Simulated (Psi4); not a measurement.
C$_{6}$H$_{12}$BO$_{2}$, charge +1, singlet, geometry from GFN2-xTB (a state made from the parent by changing its charge); TPSSH/STO-3G (Psi4).

Input for Psi4:
```
memory 2 GB

molecule mol {
1 1
C     1.492026    1.213490   -0.644701
C     0.793425   -0.056765   -0.211461
C     1.321262   -1.269179   -0.939925
O     1.208058   -0.248026    1.266404
B     0.081728    0.017069    1.778382
O    -1.087043    0.273300    1.366875
C    -0.809524    0.053403   -0.138852
C    -1.543795   -1.224302   -0.481788
C    -1.403011    1.252106   -0.838926
H     2.565422    1.086214   -0.524448
H     1.186312    2.069587   -0.049962
H     1.288777    1.413631   -1.693242
H     0.937767   -2.199159   -0.533756
H     2.405486   -1.287845   -0.862986
H     1.053653   -1.204028   -1.991749
H    -2.601751   -1.093802   -0.266060
H    -1.437389   -1.444668   -1.540523
H    -1.184073   -2.069120    0.098695
H    -0.984702    2.189357   -0.487526
H    -1.232937    1.166585   -1.909418
H    -2.475626    1.273196   -0.663248
}

set {
  basis sto-3g
  reference rks
}

energy('tpssh')
print_variables()
```

Output, abridged:

```
   => Loading Basis Set <=

    Name: STO-3G
    Role: ORBITAL
    Keyword: BASIS

         ---------------------------------------------------------
                                   SCF
               by Justin Turney, Rob Parrish, Andy Simmonett
                          and Daniel G. A. Smith
                              RKS Reference
         ---------------------------------------------------------

  ==> Geometry <==

    Molecular point group: c1
    Full point group: C1

    Geometry (in Angstrom), charge = 1, multiplicity = 1:

       Center              X                  Y                   Z               Mass
    ------------   -----------------  -----------------  -----------------  -----------------
         C            1.487641971926     1.212574336957    -0.740097214117    12.000000000000
         C            0.789040971926    -0.057680663043    -0.306857214117    12.000000000000
         C            1.316877971926    -1.270094663043    -1.035321214117    12.000000000000
         O            1.203673971926    -0.248941663043     1.171007785883    15.994914619570
         B            0.077343971926     0.016153336957     1.682985785883    11.009305360000
         O           -1.091427028074     0.272384336957     1.271478785883    15.994914619570
         C           -0.813908028074     0.052487336957    -0.234248214117    12.000000000000
         C           -1.548179028074    -1.225217663043    -0.577184214117    12.000000000000
         C           -1.407395028074     1.251190336957    -0.934322214117    12.000000000000
         H            2.561037971926     1.085298336957    -0.619844214117     1.007825032230
         H            1.181927971926     2.068671336957    -0.145358214117     1.007825032230
         H            1.284392971926     1.412715336957    -1.788638214117     1.007825032230
         H            0.933382971926    -2.200074663043    -0.629152214117     1.007825032230
         H            2.401101971926    -1.288760663043    -0.958382214117     1.007825032230
         H            1.049268971926    -1.204943663043    -2.087145214117     1.007825032230
         H           -2.606135028074    -1.094717663043    -0.361456214117     1.007825032230
         H           -1.441773028074    -1.445583663043    -1.635919214117     1.007825032230
         H           -1.188457028074    -2.070035663043     0.003298785883     1.007825032230
         H           -0.989086028074     2.188441336957    -0.582922214117     1.007825032230
         H           -1.237321028074     1.165669336957    -2.004814214117     1.007825032230
         H           -2.480010028074     1.272280336957    -0.758644214117     1.007825032230

  Running in c1 symmetry.

  Rotational constants: A =      0.07074  B =      0.05594  C =      0.05164 [cm^-1]
  Rotational constants: A =   2120.69520  B =   1677.06247  C =   1548.18016 [MHz]
  Nuclear repulsion =  487.005726835610801

  Charge       = 1
  Multiplicity = 1
  Electrons    = 68
  Nalpha       = 34
  Nbeta        = 34

  ==> Algorithm <==

  SCF Algorithm Type is DF.
  DIIS enabled.
  MOM disabled.
  Fractional occupation disabled.
  Guess Type is SAD.
  Energy threshold   = 1.00e-06
  Density threshold  = 1.00e-06
  Integral threshold = 1.00e-12

  ==> Primary Basis <==

  Basis Set: STO-3G
    Blend: STO-3G
    Number of shells: 39
    Number of basis functions: 57
    Number of Cartesian functions: 57
    Spherical Harmonics?: true
    Max angular momentum: 1

  ==> DFT Potential <==

   => LibXC <=

    Version 7.1.2
    S. Lehtola, C. Steigemann, M. J. T. Oliveira, and M. A. L. Marques,  SoftwareX 7, 1–5 (2018) (10.1016/j.softx.2017.11.002)

   => Composite Functional: TPSSH <=

    TPSSh Hyb-GGA Exchange-Correlation Functional

    V. N. Staroverov, G. E. Scuseria, J. Tao, and J. P. Perdew,  J. Chem. Phys. 119, 12129 (2003) (10.1063/1.1626543)

    Deriv               =              1
    GGA                 =           TRUE
    Meta                =           TRUE

    Exchange Hybrid     =           TRUE
    MP2 Hybrid          =          FALSE

   => Exchange Functionals <=

    0.9000   Tao, Perdew, Staroverov & Scuseria

   => Exact (HF) Exchange <=

    0.1000               HF

   => Correlation Functionals <=

    1.0000   Tao, Perdew, Staroverov & Scuseria

   => LibXC Density Thresholds  <==

    XC_HYB_MGGA_XC_TPSSH:  1.00E-15

   => Molecular Quadrature <=

    Radial Scheme          =       TREUTLER
    Pruning Scheme         =           NONE
    Nuclear Scheme         =       TREUTLER

    Blocking Scheme        =         OCTREE
    BS radius alpha        =              1
    Pruning alpha          =              1
    Radial Points          =             75
    Spherical Points       =            302
    Total Points           =         433784
    Total Blocks           =           3156
    Max Points             =            256
    Max Functions          =             53
    Weights Tolerance      =       1.00E-15

   => Loading Basis Set <=

    Name: (STO-3G AUX)
    Role: JKFIT
    Keyword: DF_BASIS_SCF

  ==> Integral Setup <==

  SCF_SUBTYPE=INCORE selected. In-core MEM_DF algorithm will be used.
  Using in-core AOs.

  ==> MemDFJK: Density-Fitted J/K Matrices <==

    J tasked:                   Yes
    K tasked:                   Yes
    wK tasked:                   No
    Algorithm:                 Core
    Schwarz Cutoff:           1E-12
    Mask sparsity (%):       1.5389
    Fitting Condition:        1E-10

   => Auxiliary Basis Set <=

  Basis Set: (STO-3G AUX)
    Blend: DEF2-UNIVERSAL-JKFIT
    Number of shells: 297
    Number of basis functions: 895
    Number of Cartesian functions: 1049
    Spherical Harmonics?: true
    Max angular momentum: 4

  Minimum eigenvalue in the overlap matrix is 2.0080065751E-01.
  Reciprocal condition number of the overlap matrix is 7.5755499552E-02.
    Using symmetric orthogonalization.

  ==> Pre-Iterations <==

  SCF Guess: Superposition of Atomic Densities via on-the-fly atomic UHF (no occupation information).

   -------------------------
    Irrep   Nso     Nmo
   -------------------------
     A         57      57
   -------------------------
    Total      57      57
   -------------------------

  ==> Iterations <==

                           Total Energy        Delta E     RMS |[F,P]|

   @DF-RKS iter SAD:  -401.84292606959809   -4.01843e+02   0.00000e+00
   @DF-RKS iter   1:  -405.78773793988722   -3.94481e+00   7.09161e-03 ADIIS/DIIS
   @DF-RKS iter   2:  -405.72598459310075    6.17533e-02   9.64639e-03 ADIIS/DIIS
   @DF-RKS iter   3:  -405.89953724597109   -1.73553e-01   1.07057e-03 ADIIS/DIIS
   @DF-RKS iter   4:  -405.90195799168748   -2.42075e-03   2.96172e-04 ADIIS/DIIS
   @DF-RKS iter   5:  -405.90212941642750   -1.71425e-04   8.17203e-05 DIIS
   @DF-RKS iter   6:  -405.90214814928430   -1.87329e-05   6.77685e-06 DIIS
   @DF-RKS iter   7:  -405.90214827038761   -1.21103e-07   2.29517e-06 DIIS
   @DF-RKS iter   8:  -405.90214828174322   -1.13556e-08   2.64282e-07 DIIS
  Energy and wave function converged.

  ==> Post-Iterations <==

   Electrons on quadrature grid:
      Ntotal   =   67.9999783736 ; deviation = -2.163e-05

    Orbital Energies [Eh]
    ---------------------

    Doubly Occupied:

       1A    -19.149134     2A    -19.149002     3A    -10.264010
       4A    -10.263119     5A    -10.148226     6A    -10.148181
       7A    -10.148129     8A    -10.148074     9A     -6.865868
      10A     -1.268061    11A     -1.216345    12A     -0.979053
      13A     -0.916224    14A     -0.857608    15A     -0.825290
      16A     -0.780290    17A     -0.710316    18A     -0.692224
      19A     -0.634001    20A     -0.623242    21A     -0.603058
      22A     -0.575203    23A     -0.552039    24A     -0.549974
      25A     -0.543563    26A     -0.543395    27A     -0.528705
      28A     -0.522500    29A     -0.514293    30A     -0.508339
      31A     -0.493254    32A     -0.484419    33A     -0.468080
      34A     -0.420035

    Virtual:

      35A     -0.270251    36A     -0.090025    37A     -0.051698
      38A      0.003666    39A      0.059892    40A      0.141561
      41A      0.166768    42A      0.199372    43A      0.203232
      44A      0.249191    45A      0.268278    46A      0.272340
      47A      0.276829    48A      0.284914    49A      0.296059
      50A      0.308609    51A      0.318289    52A      0.325380
      53A      0.335021    54A      0.337463    55A      0.343973
      56A      0.378214    57A      0.503012

    Final Occupation by Irrep:
              A
    DOCC [    34 ]
    NA   [    34 ]
    NB   [    34 ]

  @DF-RKS Final Energy:  -405.90214828174322

   => Energetics <=

    Nuclear Repulsion Energy =            487.0057268356108011
    One-Electron Energy =               -1503.5335233390721896
    Two-Electron Energy =                 663.1881316555603689
    DFT Exchange-Correlation Energy =     -52.5624834338422033
    Empirical Dispersion Energy =           0.0000000000000000
    VV10 Nonlocal Energy =                  0.0000000000000000
    Total Energy =                       -405.9021482817431661

Computation Completed

Properties will be evaluated at   0.000000,   0.000000,   0.000000 [a0]

Properties computed using the SCF density matrix

 Multipole Moments:

 ------------------------------------------------------------------------------------
     Multipole            Electronic (a.u.)      Nuclear  (a.u.)        Total (a.u.)
 ------------------------------------------------------------------------------------

 L = 1.  Multiply by 2.5417464519 to convert [e a0] to [Debye]
 Dipole X            :          0.5859851           -0.5716439            0.0143412
 Dipole Y            :          0.1223828           -0.1193886            0.0029942
 Dipole Z            :         12.7508163          -12.4388157            0.3120006
 Magnitude           :                                                    0.3123444

 ------------------------------------------------------------------------------------

  Variable Map:
  ----------------------------------------------------------------------------
  "CURRENT ENERGY"              =>    -405.902148281743
  "CURRENT REFERENCE ENERGY"    =>    -405.902148281743
  "DD SOLVATION ENERGY"         =>       0.000000000000
  "DFT FUNCTIONAL TOTAL ENERGY" =>    -405.902148281743
  "DFT TOTAL ENERGY"            =>    -405.902148281743
  "DFT VV10 ENERGY"             =>       0.000000000000
  "DFT XC ENERGY"               =>     -52.562483433842
  "GRID ELECTRONS ALPHA"        =>      33.999989186804
  "GRID ELECTRONS BETA"         =>      33.999989186804
  "GRID ELECTRONS TOTAL"        =>      67.999978373607
  "NUCLEAR REPULSION ENERGY"    =>     487.005726835611
  "ONE-ELECTRON ENERGY"         =>   -1503.533523339072
  "PCM POLARIZATION ENERGY"     =>       0.000000000000
  "PE ENERGY"                   =>       0.000000000000
  "SCF ITERATION ENERGY"        =>    -405.902148281743
  "SCF ITERATIONS"              =>       8.000000000000
  "SCF TOTAL ENERGY"            =>    -405.902148281743
  "TWO-ELECTRON ENERGY"         =>     663.188131655560
  "XC GRID RADIAL POINTS"       =>      75.000000000000
  "XC GRID SPHERICAL POINTS"    =>     302.000000000000
  "XC GRID TOTAL POINTS"        =>  433784.000000000000

  Array Variable Map:
  ----------------------------------------------------------------------------
  "CURRENT DIPOLE"              =>       0.014341203095 ... 0.312000606143 1 by 3
  "SCF DIPOLE"                  =>       0.014341203095 ... 0.312000606143 1 by 3
  "SCF TOTAL ENERGIES"          =>    -401.842926069598 ... -405.902148281743 1 by 9
```
